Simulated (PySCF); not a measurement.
# Nuclear quadrupole coupling in Mo(NH)2(OH)2

Compound: Mo(NH)2(OH)2 (singlet state).
Structure used (PBE0-D3(BJ)/def2-SVP), in Å, numbered top down from 1:
```xyz
9
H4MoN2O2 angstrom
Mo    -0.103   -0.030   -0.072
N     -0.130    0.559    1.546
H      0.262    0.888    2.425
N      1.517   -0.192   -0.636
H      2.530   -0.135   -0.569
O     -0.978    1.210   -1.196
H     -1.575    1.868   -0.823
O     -0.940   -1.723   -0.074
H     -0.583   -2.445   -0.602
```

Field gradients from the PBE0/pcSseg-1 (def2-TZVP on Mo) density (PySCF, non-relativistic but for the core potentials past Kr), principal values in atomic units, ordered |Vxx| ≤ |Vyy| ≤ |Vzz|:

```json
{"atom": "N2", "Vxx": "0.0424", "Vyy": "0.1965", "Vzz": "-0.2389"}
{"atom": "N4", "Vxx": "0.0423", "Vyy": "0.1956", "Vzz": "-0.2379"}
{"atom": "O6", "Vxx": "-0.4149", "Vyy": "-0.8881", "Vzz": "1.3030"}
{"atom": "O8", "Vxx": "-0.4186", "Vyy": "-0.8856", "Vzz": "1.3042"}
```

Question: Find the asymmetry η = (Vxx − Vyy)/Vzz and the couplings χ = eQV/h (234.96 MHz × Q in barn × V in au), with Q(14N) = 0.02044 b, Q(17O) = −0.0256 b.

Answer: 
```csv
atom,environment,nucleus,η,χzz (MHz),χxx (MHz),χyy (MHz)
N2,nitrogen bonded to Mo and H,14N,0.65,-1.147,0.203,0.944
N4,nitrogen bonded to Mo and H,14N,0.64,-1.143,0.203,0.939
O6,oxygen bonded to Mo and H,17O,0.36,-7.84,2.50,5.34
O8,oxygen bonded to Mo and H,17O,0.36,-7.84,2.52,5.33
```

The tensor is traceless: Vxx + Vyy + Vzz = 0.

Question: What is Vzz at N2 in SI units (1 au = 9.71736 × 10²¹ V/m²)?

Answer: -0.2389 au = -2.321 × 10²¹ V/m².

Were the hydrogens deuterons (Q(2H) = 0.00286 b), χzz would run from 271 kHz (H3 and H5) to 324 kHz (H9 and H7).

Geometry: PBE0-D3(BJ)/def2-SVP; no solvent, vibrations or thermal averaging. Atoms past krypton carry effective core potentials; spin–orbit coupling is left out. With so small a basis the couplings can be 20 % off.

Timing: the PBE0/pcSseg-1 Mo:def2-TZVP NMR shielding run behind this (9 atoms in its input) needed 10 s of wall time on one thread (processor not recorded).
